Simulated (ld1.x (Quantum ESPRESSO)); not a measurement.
# Building the ultrasoft potential for vanadium (BP86, scalar-relativistic).

| Property | Result |
| --- | --- |
| Element | V (Z = 23) |
| Generator | ld1.x (Quantum ESPRESSO) 7.5 |
| Type | ultrasoft |
| Functional | BP86 |
| Relativity | scalar-relativistic |
| Frozen core | [Ne] |
| Valence charge | 13 |
| Reference configuration | 3s2 3p6 3d3 4s2 4p0 |
| Partial waves | 3s (bound): rcut 1.60, rcutus 1.95 bohr; 4s (bound): rcut 1.60, rcutus 1.95 bohr; 3p (bound): rcut 1.40, rcutus 1.50 bohr; 4p (bound, empty): rcut 1.40, rcutus 1.50 bohr; 3d (bound): rcut 1.50, rcutus 1.60 bohr; 3d channel at 0.05 Ry: rcut 1.50, rcutus 1.60 bohr |
| Local potential | all-electron potential smoothed inside 1.40 bohr (lloc = -1) |
| Core correction | a·sin(br)/r model core inside 0.90 bohr |
| Augmentation charge | PSQ, radius 1.20 bohr |

All-electron outer shells of the reference configuration (BP86, scalar-relativistic, ld1.x):

```json
{"shell": "2s", "level (eV)": "-603.00", "outermost node (bohr)": "0.09", "outermost maximum (bohr)": "0.26"}
{"shell": "2p", "level (eV)": "-503.48", "outermost node (bohr)": "–", "outermost maximum (bohr)": "0.21"}
{"shell": "3s", "level (eV)": "-70.31", "outermost node (bohr)": "0.38", "outermost maximum (bohr)": "0.82"}
{"shell": "3p", "level (eV)": "-44.13", "outermost node (bohr)": "0.35", "outermost maximum (bohr)": "0.84"}
{"shell": "3d", "level (eV)": "-5.30", "outermost node (bohr)": "–", "outermost maximum (bohr)": "0.90"}
{"shell": "4s", "level (eV)": "-4.85", "outermost node (bohr)": "1.17", "outermost maximum (bohr)": "2.76"}
{"shell": "4p", "level (eV)": "-1.54", "outermost node (bohr)": "1.30", "outermost maximum (bohr)": "3.63"}
```

(1) Is the overlap operator S = 1 + Σ q|β⟩⟨β| positive definite (Bessel basis up to 400 Ry)?

Answers

(1) No: its lowest eigenvalue is -0.037, in the s channel, so the generalised eigenproblem breaks down once the basis is large enough.

Its largest configuration-test error is +25 meV (3s2 3p6 3d3 4s1 4p0). Test run stopped at test 2 of 7 (negative rho).

The ghost test of this file was not conclusive. Its overlap operator is not positive definite in a basis up to 400 Ry (lowest eigenvalue s -0.04), so the file is unfit for use: the generalised eigenproblem breaks down once the basis is large enough, and its test numbers describe a broken file.

Cost: the run behind this took 3.4 s (wall time) on one thread (processor not recorded).
